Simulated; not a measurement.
Born–Oppenheimer molecular dynamics of C2H8AlClO (13 atoms, charge 0, multiplicity 1). It starts from a rough guess of a transition structure, not a stationary point.

Level of theory: UKS BLYP-D4/STO-3G.

* ensemble: NVE (velocity Verlet)
* time step: 0.5 fs
* steps asked: 150
* starting velocities drawn for: 100 K
* seed: 937120

Frames 5 fs apart, positions in Å, forces in eV/Å.

Velocities at 10.0 fs (Å/ps):

```
Al 10.26 -0.83 -7.81
H -59.08 -51.85 36.35
C 0.55 4.79 -2.67
Cl -3.99 2.53 3.12
H 69.11 43.82 -45.70
O -8.05 -9.75 9.10
C -0.20 3.49 -4.11
H -7.33 3.52 14.58
H -14.13 8.53 13.18
H 6.26 1.55 8.23
H -0.51 2.46 8.18
H 1.00 -11.72 3.10
H -5.92 -7.38 -2.26
```

```xyz
13
Properties=species:S:1:pos:R:3:forces:R:3 time_fs=10.0 energy_less_start_eV=-1.303 T=1014
Al -0.579 -0.259 1.069 -2.89 -0.04 -0.76
H 0.673 -0.134 1.571 4.15 -0.04 2.42
C -0.921 -2.064 0.466 -0.43 0.90 -0.09
Cl -1.790 0.986 2.360 -0.08 -0.42 -0.88
H 1.328 0.898 0.246 -0.22 -0.19 0.50
O 0.415 0.869 -0.216 1.14 1.34 -2.14
C 0.795 1.652 -1.524 -1.60 -1.04 1.44
H -1.657 -2.590 1.079 -0.38 -0.19 0.25
H 0.020 -2.615 0.558 0.41 -0.21 0.00
H -1.245 -2.143 -0.574 -0.19 -0.13 -0.51
H 0.076 1.424 -2.296 -1.02 -0.49 -0.81
H 1.780 1.413 -1.898 1.30 -0.82 -0.06
H 0.771 2.723 -1.371 -0.18 1.33 0.66
13
Properties=species:S:1:pos:R:3:forces:R:3 time_fs=15.0 energy_less_start_eV=-1.059 T=841
Al -0.539 -0.263 1.030 1.82 0.45 3.81
H 0.801 -0.390 1.989 -1.40 0.42 -1.48
C -0.929 -2.035 0.456 -0.41 -0.64 -0.60
Cl -1.810 0.997 2.371 0.41 -0.70 -1.49
H 1.399 1.023 0.072 -1.15 -1.13 1.80
O 0.403 0.836 -0.185 3.09 2.43 -2.59
C 0.779 1.656 -1.535 -1.78 -0.66 -0.19
H -1.679 -2.541 1.116 0.13 0.34 -0.42
H 0.022 -2.610 0.616 -0.45 0.27 -0.33
H -1.245 -2.163 -0.611 0.08 -0.16 0.51
H -0.005 1.395 -2.328 0.81 0.25 0.67
H 1.832 1.304 -1.864 -1.32 0.48 0.41
H 0.736 2.791 -1.315 0.18 -1.34 -0.08
13
Properties=species:S:1:pos:R:3:forces:R:3 time_fs=20.0 energy_less_start_eV=-0.964 T=775
Al -0.491 -0.262 1.019 1.30 0.17 4.63
H 0.815 -0.547 2.185 -1.85 0.98 -2.52
C -0.946 -2.013 0.437 -0.27 0.16 -0.47
Cl -1.827 1.003 2.373 0.80 -0.87 -1.73
H 1.364 0.957 0.299 -1.56 -0.24 -0.48
O 0.423 0.835 -0.193 2.33 1.26 -0.46
C 0.729 1.643 -1.537 -0.76 -1.85 2.84
H -1.708 -2.443 1.097 -0.27 -0.14 0.18
H -0.025 -2.579 0.612 0.27 -0.39 0.02
H -1.247 -2.218 -0.593 -0.24 0.06 -0.46
H -0.003 1.388 -2.293 -0.94 -0.24 -0.71
H 1.712 1.259 -1.778 1.19 -0.04 -0.81
H 0.729 2.692 -1.253 0.00 1.11 -0.02
13
Properties=species:S:1:pos:R:3:forces:R:3 time_fs=25.0 energy_less_start_eV=-0.850 T=696
Al -0.437 -0.260 1.044 -6.27 1.24 -2.15
H 0.527 -0.504 1.912 5.05 -0.30 3.37
C -0.968 -1.990 0.407 -0.22 -0.47 -0.44
Cl -1.839 1.004 2.363 1.06 -0.92 -1.74
H 1.229 0.879 0.496 0.68 1.13 -1.50
O 0.462 0.848 -0.210 -1.10 -1.19 1.47
C 0.667 1.599 -1.497 1.79 0.25 0.51
H -1.770 -2.364 1.091 0.33 -0.05 -0.25
H -0.053 -2.612 0.603 -0.55 0.06 -0.04
H -1.290 -2.253 -0.631 0.05 0.49 0.35
H -0.110 1.358 -2.308 0.49 0.07 1.29
H 1.712 1.255 -1.832 -1.00 0.54 -0.25
H 0.723 2.714 -1.225 -0.32 -0.86 -0.63
13
Properties=species:S:1:pos:R:3:forces:R:3 time_fs=30.0 energy_less_start_eV=-1.657 T=1260
Al -0.419 -0.250 1.067 0.47 -0.17 2.29
H 0.949 -0.426 2.014 -1.67 0.67 -1.58
C -0.994 -1.973 0.372 0.03 0.46 0.73
Cl -1.843 0.998 2.342 1.16 -0.96 -1.57
H 1.280 1.039 0.485 -0.89 0.12 -1.73
O 0.485 0.845 -0.214 0.95 -1.19 3.83
C 0.634 1.556 -1.444 0.73 1.34 -1.29
H -1.794 -2.304 1.052 -0.31 -0.17 0.02
H -0.156 -2.657 0.587 0.18 -0.16 -0.16
H -1.336 -2.188 -0.646 -0.05 0.36 -0.42
H -0.187 1.319 -2.126 -0.78 -0.42 -0.28
H 1.587 1.329 -1.959 0.43 -0.51 -0.12
H 0.650 2.651 -1.298 -0.25 0.62 0.29
13
Properties=species:S:1:pos:R:3:forces:R:3 time_fs=35.0 energy_less_start_eV=-1.458 T=1121
Al -0.405 -0.240 1.103 2.28 -0.27 2.39
H 1.189 -0.239 1.923 -3.05 -0.02 -1.37
C -1.021 -1.949 0.348 -0.32 0.22 0.59
Cl -1.840 0.986 2.310 0.99 -0.79 -1.26
H 1.334 1.230 0.291 -0.24 -0.81 0.97
O 0.512 0.828 -0.177 2.00 0.53 1.56
C 0.610 1.536 -1.419 -2.91 1.05 -3.58
H -1.866 -2.277 1.000 0.02 0.07 -0.34
H -0.242 -2.728 0.529 -0.08 0.35 -0.39
H -1.381 -2.029 -0.710 0.33 0.21 0.49
H -0.354 1.214 -1.942 0.97 0.36 -0.23
H 1.494 1.316 -2.095 -0.23 -0.34 0.78
H 0.522 2.666 -1.325 0.25 -0.57 0.39
13
Properties=species:S:1:pos:R:3:forces:R:3 time_fs=40.0 energy_less_start_eV=-1.517 T=1165
Al -0.377 -0.233 1.158 -4.92 -1.11 -1.47
H 0.870 -0.055 1.598 4.68 -0.30 3.32
C -1.053 -1.916 0.337 0.08 1.08 0.57
Cl -1.830 0.968 2.269 0.61 -0.49 -0.79
H 1.415 1.325 0.299 -1.95 -1.68 -0.02
O 0.559 0.813 -0.120 2.91 2.70 -0.84
C 0.538 1.533 -1.450 -1.33 -0.61 0.56
H -1.953 -2.245 0.888 -0.04 -0.10 0.05
H -0.320 -2.744 0.400 0.05 0.14 -0.03
H -1.369 -1.827 -0.717 0.11 0.08 -0.14
H -0.401 1.160 -1.861 -0.71 -0.02 -1.03
H 1.393 1.224 -2.093 0.19 0.22 0.07
H 0.445 2.629 -1.272 0.33 0.09 -0.25
13
Properties=species:S:1:pos:R:3:forces:R:3 time_fs=45.0 energy_less_start_eV=-2.014 T=1510
Al -0.373 -0.233 1.207 2.39 -0.14 0.11
H 1.145 0.034 1.812 -1.79 -0.88 0.18
C -1.085 -1.863 0.335 0.20 0.87 -0.44
Cl -1.816 0.947 2.223 -0.03 0.08 -0.22
H 1.359 1.216 0.442 1.89 1.27 0.87
O 0.627 0.822 -0.081 -3.52 -1.15 -2.79
C 0.436 1.517 -1.480 0.36 -1.03 1.89
H -2.037 -2.227 0.778 0.23 0.08 0.05
H -0.389 -2.728 0.257 -0.04 0.27 0.30
H -1.325 -1.598 -0.727 -0.03 -0.12 0.34
H -0.518 1.131 -1.958 0.60 0.39 0.60
H 1.324 1.172 -2.064 -0.11 0.43 -0.30
H 0.438 2.615 -1.262 -0.15 -0.07 -0.59
13
Properties=species:S:1:pos:R:3:forces:R:3 time_fs=50.0 energy_less_start_eV=-1.249 T=978
Al -0.357 -0.237 1.254 3.74 -0.36 0.51
H 1.236 -0.046 2.148 -2.75 -0.36 -1.68
C -1.113 -1.792 0.328 0.45 0.60 -0.43
Cl -1.802 0.927 2.176 -0.70 0.75 0.29
H 1.453 1.234 0.633 -1.89 -0.35 -2.49
O 0.665 0.826 -0.071 -0.45 -0.44 1.35
C 0.346 1.485 -1.472 2.81 0.81 1.59
H -2.082 -2.194 0.683 0.08 0.30 0.23
H -0.448 -2.665 0.182 0.17 0.14 0.21
H -1.296 -1.398 -0.695 -0.20 -0.26 -0.09
H -0.587 1.149 -1.965 -0.37 -0.40 0.63
H 1.235 1.205 -2.101 -0.40 -0.06 -0.13
H 0.394 2.606 -1.366 -0.46 -0.37 0.02
13
Properties=species:S:1:pos:R:3:forces:R:3 time_fs=55.0 energy_less_start_eV=-2.014 T=1510
Al -0.312 -0.244 1.305 -2.00 -1.04 -2.90
H 0.764 -0.224 2.163 3.13 -0.18 1.99
C -1.132 -1.708 0.313 0.76 0.60 -0.50
Cl -1.793 0.912 2.130 -1.21 1.31 0.41
H 1.360 1.307 0.437 2.25 2.26 0.76
O 0.680 0.818 -0.056 -3.81 -1.99 -2.32
C 0.302 1.460 -1.432 0.39 -0.20 0.74
H -2.108 -2.097 0.646 0.01 0.19 0.34
H -0.468 -2.579 0.150 -0.01 0.05 -0.02
H -1.311 -1.253 -0.684 -0.14 -0.40 -0.21
H -0.696 1.090 -1.807 0.53 -0.31 0.73
H 1.085 1.217 -2.186 0.18 -0.55 0.08
H 0.253 2.572 -1.463 -0.06 0.24 0.90
13
Properties=species:S:1:pos:R:3:forces:R:3 time_fs=60.0 energy_less_start_eV=-1.986 T=1493
Al -0.275 -0.259 1.335 1.31 -0.79 0.95
H 0.780 -0.465 2.497 -0.44 0.20 -1.43
C -1.138 -1.612 0.288 0.36 -0.08 -0.97
Cl -1.792 0.906 2.087 -1.11 1.47 0.43
H 1.421 1.625 0.192 -2.15 -3.25 0.39
O 0.665 0.798 -0.058 3.43 3.99 0.29
C 0.268 1.433 -1.379 -1.83 -0.81 -0.49
H -2.120 -1.954 0.684 0.41 0.07 0.15
H -0.484 -2.493 0.120 -0.29 -0.05 0.01
H -1.360 -1.195 -0.723 0.00 -0.25 0.11
H -0.736 0.961 -1.529 0.04 0.19 -0.63
H 0.956 1.126 -2.231 -0.19 0.20 0.77
H 0.108 2.564 -1.370 0.46 -0.88 0.42
13
Properties=species:S:1:pos:R:3:forces:R:3 time_fs=65.0 energy_less_start_eV=-1.423 T=1102
Al -0.234 -0.281 1.366 2.49 -0.51 1.77
H 0.894 -0.664 2.679 -1.84 0.88 -2.87
C -1.135 -1.516 0.246 0.48 -0.94 -0.45
Cl -1.798 0.909 2.047 -0.55 1.24 0.44
H 1.278 1.505 0.130 4.27 3.64 2.59
O 0.680 0.814 -0.060 -2.31 -3.82 0.03
C 0.199 1.384 -1.330 -2.41 -1.81 0.75
H -2.066 -1.802 0.759 -0.17 -0.17 -0.01
H -0.548 -2.438 0.088 -0.07 -0.22 0.00
H -1.421 -1.182 -0.763 -0.07 0.30 -0.08
H -0.778 0.862 -1.374 -0.53 0.34 -1.00
H 0.825 1.058 -2.168 0.62 0.27 -0.65
H 0.043 2.459 -1.180 0.08 0.80 -0.52
```

Of the whole run (75 fs, mean temperature of the second half 1292 K): The conserved energy stayed within 1 meV per atom of its start (net change 0.058 meV per atom), so the integration is sound. The system heated up, since it started high on the potential surface and ran downhill. A run of 0.075 ps of so small a system gives no equilibrium averages. The orbitals stay closed-shell, which can raise the energy where a bond breaks towards radicals; this wasn't checked here. Limits of this set-up: minimal basis.

Run time: 9.8 min on 1 CPU thread of a shared host.
